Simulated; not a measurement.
## Energy profile

The step: CH₆ClNSi ([CH3][NH][SiH2][Cl]) → CH₅NSi ([CH3][N][SiH2]) + HCl; bonds formed: Cl2–H5; bonds broken: Si1–Cl2, N3–H5 (atoms numbered as in the saddle structure below).

```xyz
10
angstrom
Si -1.3850 -0.1424 -0.6151
Cl 1.1922 -1.6597 -2.0894
N 0.1204 -0.0594 -0.0380
C 0.7320 0.5978 1.0869
H 0.7636 -0.6866 -0.7621
H -2.4671 0.5826 0.0857
H -1.6855 -0.9301 -1.8123
H 0.0095 1.1594 1.6829
H 1.2140 -0.1453 1.7274
H 1.5061 1.2837 0.7340
```

Electronic energies by CCSD(T) at an estimated basis limit (MP2 extrapolated from triple and quadruple zeta, plus CCSD(T) − MP2 in triple zeta), on PBE0-D4/def2-TZVP structures; CH$_{6}$ClNSi, closed shell; no counterpoise correction. Program: an electronic-structure code. Basis: def2-TZVPP and def2-QZVPP. Cores are frozen in the correlated methods. Extrapolation: Hartree–Fock as exp(−7.88 √X), correlation as X^−2.97.

**Question.** Give the profile in kJ/mol, counted from the start structure. (Judge from chemistry; the value comes from the calculation.)

**Answer.** By the calculation:
```tsv
point	kJ/mol
start structure	0.0
saddle	291.0
end structure	291.1
separated: CH$_{5}$NSi (linked as [CH3][N][SiH2]; Si1, N3, C4, H6, H7, H8, H9, H10; singlet) + HCl (Cl2, H5; singlet)	332.2
```

The T1 diagnostic stays at or below 0.017. The restricted Hartree–Fock reference is unstable towards an unrestricted one at one or more of these structures.

For scale, one of the runs: CCSD(T)/def2-TZVPP, 230 basis functions, launched by `dft run in.yaml --threads 4 --pin off --events-out ev --progress --plain --max-ram 9574MiB`. The run took 2.5 min on 4 CPU threads of an AMD EPYC (shared host), with 3.8 GiB of host memory at its peak.
